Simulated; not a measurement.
Reactions of `OC[SiH2][TeH]`.

Program: an electronic-structure code. Geometries: PBE0-D4/def2-TZVP. ΔE: electronic, gas phase. CBS: MP2 limit from def2 TZ/QZ plus the TZ coupled-cluster correction, frozen cores. This one scheme is used for every species. DFT in def2-TZVPP. def2 core potentials past Kr. For Br, Te outer-core shells are correlated without core-valence functions, which leaves a few kJ/mol of doubt a bond. Scalar relativity is left out up to krypton. Each species was taken in one conformer, which may not be the lowest.

| reaction | PBE0-D4 (kJ/mol) | HF/CBS(def2) (kJ/mol) | CCSD(T)/CBS(def2) (kJ/mol) |
| --- | --- | --- | --- |
| `OC[SiH2][TeH]` + `C=N` → `C=N[SiH2][TeH]` + CH₃OH | -61 | -75 | -64 |
| `OC[SiH2][TeH]` + `PS` → `OCSP` + `[SiH3][TeH]` | 14 | 16 | 16 |
| `OC[SiH2][TeH]` + `C1N[SiH2]O1` → `OCN1CO[SiH2]1` + `[SiH3][TeH]` | 10 | -1 | 13 |
| `OC[SiH2][TeH]` + HBr → `OC[SiH2]Br` + H₂Te | -38 | -52 | -40 |
| `OC[SiH2][TeH]` + silanol → `OC[SiH2]O[SiH3]` + H₂Te | -43 | -81 | -53 |

Largest T1 diagnostic: 0.013, for `OCSP`.

Wall times of runs on species here: PBE0-D4/def2-TZVP vibrational analysis (10 runs), 1.5 s to 4.5 min each. They ran on 2 to 4 threads of various AMD EPYC, Arm Neoverse and Intel Xeon processors (where recorded). Some shared hosts; development build.
